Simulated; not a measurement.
Input (PBE/def2-TZVP):

Input:
```yaml
crystal:
  periodic: [false, false, false]
  atoms:
    - {symbol: N, position_ang: [-0.00000000, -0.00000000, -1.01096879]}
    - {symbol: P, position_ang: [0.00000000, 0.00000000, 0.47178544]}
basis:
  gaussian:
    orbitals: def2-TZVP
hamiltonian:
  xc: {name: PBE}
relax: {f_tol: 0.003, max_steps: 100}
```

End of the output:

```
mean field: 0.11 GiB planned
mean field -10772.52418596 eV, -395.8829619549 hartree, gradient 1.5e-5 eV, S^2 0.000000; 0 other end points of the search recorded, 0 dependent functions left out
the calculation of the forces begins
reference -10772.52420690 eV, -395.8829627245 hartree; 11, 11 occupied and 57, 57 virtual orbitals, 425 factors
relax step   4: F+E_penalty+E_count = -10772.52418596 eV  Δ(F+E_penalty+E_count) = -2.287e-6 eV  max|allowed force component| = 1.830e-4 eV/Å  Δτ_max = 0.0001 Å  (18 SCF iters, accepted)
integrals: 0.01 GiB planned
425 factors; their error is unknown
mean field: 0.11 GiB planned
mean field -10772.52418596 eV, -395.8829619549 hartree, gradient 1.5e-5 eV, S^2 0.000000; 1 other end points of the search recorded, 0 dependent functions left out
the calculation of the forces begins
reference -10772.52420690 eV, -395.8829627245 hartree; 11, 11 occupied and 57, 57 virtual orbitals, 425 factors
Total energy: -10772.52420690 eV, -395.8829627245 hartree
Atom 0 at     0.000000    -0.000000    -1.019583 Å, force    -0.000000    -0.000000    -0.000183 eV/Å
Atom 1 at    -0.000000     0.000000     0.480400 Å, force    -0.000000     0.000000     0.000183 eV/Å
Dipole moment:     0.000000     0.000000     0.554582 e Å
```
